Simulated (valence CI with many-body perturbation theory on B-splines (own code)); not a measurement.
Fm LI: one-electron terms

Method: relativistic CI+MBPT: four valence electrons over a frozen Dirac-Fock core [Kr] 4d10, radial functions for each j: 8 s, 8 p, 9 d, 9 f, 6 g, 3 h, 2 i, with the one-electron correlation potential Σ1 (screened to all orders), the two-electron term Σ2, the three-electron term Σ3, Breit, model QED; selected single and double excitations, second order for the rest, scaled by the run's own slope (own B-spline code, finite nucleus).

The last digits are not significant, and no measured levels were compared; by estimate large intervals hold to a few tenths of a per cent, small ones and those within an open d or f shell to about a per cent. Core correlation moves these levels by up to 12000 cm⁻¹, and in measured spectra 5 to 20 % of such shifts remained as error; rates that hang on mixing are uncertain with them. Only levels of the ground parity were solved; by the run's estimate the other parity begins above the list, which can be wrong where configurations are misplaced.

These are the spectroscopic orbitals of the CI (the correlating ones are not listed), shaped by the core and the other valence electrons. h is the expectation value of the core's Dirac-Fock operator, without the valence repulsion; Σ1 is computed up to l = 3 at one energy for each symmetry, that of its lowest orbital but kept below the first core excitation, so for empty shells it is not the orbital's own correlation shift; Breit and QED include the response of the core.

| Orbital | h (hartree) | Σ1 (cm⁻¹) | Breit (cm⁻¹) | QED (cm⁻¹) | ⟨r⟩ (bohr) |
| --- | --- | --- | --- | --- | --- |
| 5s1/2 | -87.883 | -22022 | 17522 | 13162 | 0.4775 |
| 6s1/2 | -56.317 | -7670 | 8625 | 6604 | 0.7464 |
| 7s1/2 | -39.259 | -3857 | 4927 | 3862 | 1.071 |
| 5p1/2 | -84.548 | -21478 | 26365 | 1946 | 0.4817 |
| 6p1/2 | -54.56 | -7882 | 13656 | 1028 | 0.7530 |
| 7p1/2 | -38.21 | -3999 | 7763 | 605 | 1.084 |
| 5p3/2 | -77.933 | -15563 | 12480 | 2367 | 0.5256 |
| 6p3/2 | -51.127 | -6449 | 6716 | 1289 | 0.8053 |
| 7p3/2 | -36.188 | -3421 | 4584 | 771 | 1.146 |
| 5d3/2 | -72.911 | -16576 | 10379 | -571 | 0.5275 |
| 6d3/2 | -48.413 | -7013 | 5770 | -301 | 0.8166 |
| 7d3/2 | -34.556 | -3764 | 3486 | -178 | 1.167 |
| 5d5/2 | -71.618 | -15395 | 6849 | -35.6 | 0.5384 |
| 6d5/2 | -47.722 | -6581 | 3764 | -7.4 | 0.8293 |
| 7d5/2 | -34.141 | -3544 | 2321 | -0.4 | 1.181 |
| 4f5/2 | -109.73 | -33391 | 8714 | -2054 | 0.2650 |
| 5f5/2 | -65.874 | -16769 | 3984 | -678 | 0.5254 |
| 4f7/2 | -108.79 | -31940 | 2784 | -1369 | 0.2688 |
| 5f7/2 | -65.491 | -16154 | 1604 | -422 | 0.5293 |
| 5g7/2 | -60.492 |  | 75.2 | -283 | 0.4974 |
| 5g9/2 | -60.375 |  | -807 | -183 | 0.4992 |

Among the shells of the start configuration 4f4, Σ1 is largest in size for 4f5/2, where it is 0.14 % of h.

Lowest root of each symmetry, sizes in configuration state functions:

| J | Parity | Roots | Reference | Variational | Second order | Change by selected CI (cm⁻¹) | Change by second order (cm⁻¹) |
| --- | --- | --- | --- | --- | --- | --- | --- |
| 0 | even | 4 | 14 | 9609 | 7564 | -11946 | -2 |
| 1 | even | 5 | 30 | 22593 | 10576 | -7580 | -4 |
| 2 | even | 10 | 52 | 24573 | 26436 | -9153 | -23 |
| 3 | even | 9 | 54 | 23188 | 38668 | -7926 | -74 |
| 4 | even | 12 | 59 | 23814 | 42802 | -7345 | -64 |
| 5 | even | 9 | 48 | 23395 | 40901 | -6219 | -54 |
| 6 | even | 8 | 39 | 23750 | 33881 | -6669 | -64 |
| 7 | even | 6 | 25 | 23289 | 24117 | -6612 | -51 |
| 8 | even | 6 | 18 | 24022 | 12582 | -6681 | -14 |
| 9 | even | 2 | 7 | 17814 | 8219 | -6429 | -7 |
| 10 | even | 2 | 3 | 13324 | 4082 | -6783 | -4 |

The run behind this took 4.4 min of wall time on one thread of Intel Xeon at 2.3 GHz. The host was shared, so the time is rough.
